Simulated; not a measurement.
# Abstraction of H: CH6GeS + Sb(CH3)2 → CH5GeS + SbH(CH3)2

Species: CH6GeS `C[S][GeH3]`, singlet; Sb(CH3)2, doublet; CH5GeS `C[S][GeH2]`, doublet; SbH(CH3)2, singlet. A radical takes H: the energy is the difference in strength between the Ge–H bond broken and the Sb–H bond made.

Shapes, held fixed at every level: PBE0-D4/def2-TZVP. Flexible molecules stand in one conformer, not always the lowest. Programs: an electronic-structure code. The zero-point and thermal change to 298 K, harmonic and unscaled (PBE0-D4/def2-TZVP), is -3.0 kJ/mol.

Question: Estimate ΔH(298 K) of this reaction.

Answer: The highest level, CCSD(T)/def2-TZVPP, gives ΔH(298 K) = +65.1 kJ/mol; the levels span +44.8 to +72.3. The column of differences is taken from that level and isn't an error. No measured value is set beside it here. Open shells run unrestricted. For atoms past krypton def2 sets carry core potentials with scalar relativity. Relativity is left out for Ge. Outer-core shells of Ge, Sb are correlated in most correlated rows, in sets that cover them unevenly. Core time is wall time times threads, on shared x86 and Arm servers, and rough.

```csv
level,kind,ΔH(298 K) (kJ/mol),less CCSD(T)/def2-TZVPP,core time (sum over the molecules)
SPW92/def2-TZVPP,LDA,+44.8,-20.3,13 s
r2SCAN-D4/def2-TZVPP,meta-GGA,+55.3,-9.8,50 s
PBE0-D4/def2-TZVPP,global hybrid,+57.3,-7.8,33 s
r2SCAN0-D4/def2-TZVPP,global hybrid,+61.1,-4.0,59 s
wB97M-V/def2-TZVPP,range-separated hybrid,+62.5,-2.6,2.1 min
wB97X-V/def2-TZVPP,range-separated hybrid,+64.3,-0.8,87 s
CCSD/def2-SVP,coupled cluster or CI,+72.3,+7.2,–
CCSD(T)/def2-TZVPP,coupled cluster or CI,+65.1,0.0,27 min
```

Run times: 36 timed runs behind this (inputs of 8 to 10 atoms) took 0.85 s to 3.9 min of wall time each (median 5.8 s), on 2 to 4 threads of Arm Neoverse V2 (where recorded). Among them: PBE0-D4/def2-TZVPP single point (4 runs), 2 to 3.3 s each; r2SCAN0-D4/def2-TZVPP single point (4 runs), 3.2 to 6.5 s each; wB97M-V/def2-TZVPP single point (4 runs), 7 to 13 s each; CCSD(T)/def2-TZVPP single point (4 runs), 30 s to 3.9 min each. This isn't a like-for-like benchmark. Some hosts were shared with other jobs. The program was a development build.
